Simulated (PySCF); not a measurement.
Results of a calculation; reference values are marked as such.
**Si2GeH7O3**

Si2GeH7O3 is a small molecule (built as: Ge site whose three back bonds go to OSiH3, OSiH3, OH), neutral, doublet. The structure, one conformer, was relaxed in the gas phase by PBE0-D3(BJ)/def2-SVP. No frequency run checks that it is a minimum.

SMILES: [OH][Ge]([O][SiH3])[O][SiH3]

```xyz
13

Ge   -1.551   -0.222    0.442
O    -0.470   -1.559   -0.022
Si    0.897   -1.746   -0.957
O    -0.571    1.195    0.844
Si    0.409    2.276    0.040
O    -2.292   -0.695    1.980
H     0.554   -1.707   -2.411
H     1.885   -0.658   -0.675
H     1.503   -3.066   -0.625
H     1.798    2.175    0.573
H    -0.104    3.661    0.240
H     0.429    1.972   -1.427
H    -2.474   -1.643    2.003
```
(Å; atoms numbered from 1)

EPR values by unrestricted B3LYP, IGLO-III on O Si, def2-TZVP-core on Ge, pcH-1 on H (-core: s and p functions uncontracted, three tight s functions added).

Predict g and the largest hyperfine couplings. Where does the spin sit?

g = 1.9961, 1.9978, 2.0025. The spin sits on Ge1 (68 %, bonded to 3 O) by Mulliken populations.
| atom | isotope | isotropic (MHz) | dipolar, principal values (MHz) |
| --- | --- | --- | --- |
| Ge1 | 73Ge | -492.5 | -40.0, 19.6, 20.3 |
| O2 | 17O | -66.1 | -36.1, 17.9, 18.2 |
| O4 | 17O | -58.3 | -39.4, 19.5, 20.0 |
| O6 | 17O | -46.1 | -49.5, 24.5, 25.0 |
| H13 | 1H | -8.2 | -13.0, -3.4, 16.4 |
| H9 | 1H | 10.1 | -1.2, -0.7, 1.9 |

How do the isotropic couplings move with BHandHLYP?

Ge1 -492.5 to -517.8 MHz, O2 -66.1 to -70.3 MHz, O4 -58.3 to -61.9 MHz, O6 -46.1 to -50.9 MHz.

Hyperfine couplings lack scalar relativity, which matters from Cu on.

The 2 runs behind this took 7.8 min in all, one thread each of Arm Neoverse V1 on a shared host, launched as `OMP_NUM_THREADS=1 python cluster_run.py task.json out`.
